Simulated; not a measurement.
Species: the astatine ion At4+. Configuration: [Hg] 6p1. Calculated with a radial shooting solver on a logarithmic mesh with Libxc functionals: scalar-relativistic Kohn-Sham, PBE, spin-polarised, spherical densities, point nucleus; open shells are filled with parallel spins first (spin-orbit coupling, left out, can overturn this in heavy ions).

Unscreened Slater integrals over Kohn-Sham orbitals (cm^-1). They are taken over the spin-up orbitals. Empty in this configuration: 6d.

integral,value
"F0(6p,6p)",90838
"F2(6p,6p)",50251
"F0(6p,6s)",98196
"G1(6p,6s)",62488
"F0(6p,5d)",109760
"F2(6p,5d)",37757
"G1(6p,5d)",13396
"G3(6p,5d)",12138
"F0(6p,5p)",112910
"F2(6p,5p)",30784
"G0(6p,5p)",5493.1
"G2(6p,5p)",7548.6
"F0(6p,6d)",75113
"F2(6p,6d)",37086
"G1(6p,6d)",39276
"G3(6p,6d)",25230
"F0(6s,6s)",108840
"F0(6s,5d)",127420
"G2(6s,5d)",25442
"F0(6s,5p)",132220
"G1(6s,5p)",11297
"F0(6s,6d)",78362
"G2(6s,6d)",19655
"F0(5d,5d)",178080
"F2(5d,5d)",94120
"F4(5d,5d)",63453
"F0(5d,5p)",195500
"F2(5d,5p)",100640
"G1(5d,5p)",123940
"G3(5d,5p)",77634
"F0(5d,6d)",83955
"F2(5d,6d)",20724
"F4(5d,6d)",9396.2
"G0(5d,6d)",4468.9
"G2(5d,6d)",5840.0
"G4(5d,6d)",4927.5
"F0(5p,5p)",220550
"F2(5p,5p)",119180
"F0(5p,6d)",85798
"F2(5p,6d)",17179
"G1(5p,6d)",7890.6
"G3(5p,6d)",5830.6
"F0(6d,6d)",66653
"F2(6d,6d)",36549
"F4(6d,6d)",25001

Derived for the open shells (J is the average intra-shell exchange parameter used in DFT+U). 6p: J = F2/5 = 10050 cm^-1.

Run time: the calculation behind this took 0.48 s of wall time on one thread (processor not recorded).
